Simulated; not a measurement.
C2H5BOS can be A, `C=CSBO`, or B, `OC1CBS1`.

Gas-phase electronic energies from the program, PBE0-D4/def2-TZVP geometries. CCSD(T)/CBS is the MP2 limit (def2-TZVPP, def2-QZVPP) plus CCSD(T) − MP2 in def2-TZVPP, frozen cores. Functionals use def2-TZVPP. B3LYP here is the variant with VWN-RPA as its local correlation; programs differ in this. One conformer a species, not always the lowest.

Which is lower in electronic energy at CCSD(T)/CBS, and by how much? (Best estimate.)

The calculation gave: A, by 121.4 kJ/mol.

Give E(B) − E(A) in kJ/mol with B2PLYP, CCSD/def2-TZVPP, MP2/def2-TZVPP, r2SCAN-D4, HF/def2-TZVPP, CCSD(T)/def2-TZVPP, B3LYP. (Estimate.)

The program gave: B2PLYP 130.0, CCSD/def2-TZVPP 123.0, MP2/def2-TZVPP 118.2, r2SCAN-D4 117.1, HF/def2-TZVPP 142.5, CCSD(T)/def2-TZVPP 121.5, B3LYP 134.4. None reverses the order clearly.

Largest T1 diagnostic: 0.014.

In def2-TZVPP, CCSD(T) changes the Hartree–Fock value by −21.0 kJ/mol (the triples alone add −1.4 kJ/mol) and MP2 changes it by −24.4 kJ/mol. From PBE to PBE0 (25 % exact exchange), in def2-TZVPP and without D4, E(B) − E(A) moves by −4.3 kJ/mol.

Wall-clock times of runs on species here (10 atoms): PBE0-D4/def2-TZVPP single point (2 runs), 2.5 to 2.6 s each; CCSD(T)/def2-TZVPP single point (2 runs), 1.9 min each. They ran on 4 threads of Arm Neoverse V1. The hosts were shared, and the program was a development build.
